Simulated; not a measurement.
Correlation energies from several functionals, in hartree. Species: B+ [He] 2s2; Pt50+ [Ar] 3d10; Ra+ [Rn] 7s1; Ge4+ [Ar] 3d10; Ti4+ [Ar]. All-electron calculation, non-relativistic Kohn-Sham, PBE, spin-polarised, spherical densities, point nucleus. Program: a radial shooting solver on a logarithmic mesh with Libxc functionals. Every spin shell is full or empty, so the densities are truly spherical. Functionals are evaluated on that one density, not self-consistently.

[
 {"functional": "PW92", "B+": "-0.25217", "Pt50+": "-3.6586", "Ra+": "-9.1478", "Ge4+": "-2.6717", "Ti4+": "-1.5857"},
 {"functional": "PBE", "B+": "-0.091891", "Pt50+": "-1.6645", "Ra+": "-5.4054", "Ge4+": "-1.4087", "Ti4+": "-0.76557"},
 {"functional": "PW91", "B+": "-0.10277", "Pt50+": "-1.9026", "Ra+": "-5.7973", "Ge4+": "-1.5327", "Ti4+": "-0.84359"},
 {"functional": "AM05", "B+": "-0.22108", "Pt50+": "-3.4055", "Ra+": "-8.6323", "Ge4+": "-2.4679", "Ti4+": "-1.4454"},
 {"functional": "OP (B88)", "B+": "-0.11254", "Pt50+": "-1.5850", "Ra+": "-4.6427", "Ge4+": "-1.3753", "Ti4+": "-0.79828"},
 {"functional": "SCAN", "B+": "-0.091128", "Pt50+": "-1.6518", "Ra+": "-5.4393", "Ge4+": "-1.4008", "Ti4+": "-0.74924"},
 {"functional": "r2SCAN", "B+": "-0.091379", "Pt50+": "-1.6574", "Ra+": "-5.4600", "Ge4+": "-1.4093", "Ti4+": "-0.75694"},
 {"functional": "B95", "B+": "-0.10625", "Pt50+": "-2.4159", "Ra+": "-6.7369", "Ge4+": "-1.7066", "Ti4+": "-0.93050"},
 {"functional": "Tao-Mo", "B+": "-0.070574", "Pt50+": "-1.6071", "Ra+": "-5.2874", "Ge4+": "-1.3462", "Ti4+": "-0.71181"}
]

Timing: 5 timed runs behind this took 0.1 to 0.33 s of wall time each (median 0.15 s), on one thread (processor not recorded).
